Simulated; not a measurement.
All-electron atom: Lv I in [Rn] 5f14 6d10 7s2 7p4 (a chosen configuration; the ground configuration is not known). Calculated with a radial shooting solver on a logarithmic mesh with Libxc functionals: Dirac Kohn-Sham, PW91, spin-unpolarised, spherical densities, finite nucleus; open shells are shared between the two j in proportion to 2j + 1; Fermi nuclear charge, rms radius 6.12 fm (estimated from 0.836 A^(1/3) + 0.57 fm).

X-ray form factor f0, the Fourier transform of the density (f0(0) = 116):

| sin(theta)/lambda (1/angstrom) | f0 (electrons) |
|---|---|
| 0.05 | 114.290 |
| 0.1 | 110.040 |
| 0.15 | 104.718 |
| 0.2 | 99.184 |
| 0.25 | 93.793 |
| 0.3 | 88.686 |
| 0.4 | 79.519 |
| 0.5 | 71.735 |
| 0.6 | 65.125 |
| 0.8 | 54.586 |
| 1 | 46.707 |
| 1.25 | 39.521 |
| 1.5 | 34.269 |
| 2 | 26.498 |

The run behind this needed 0.29 s on one thread (processor not recorded).
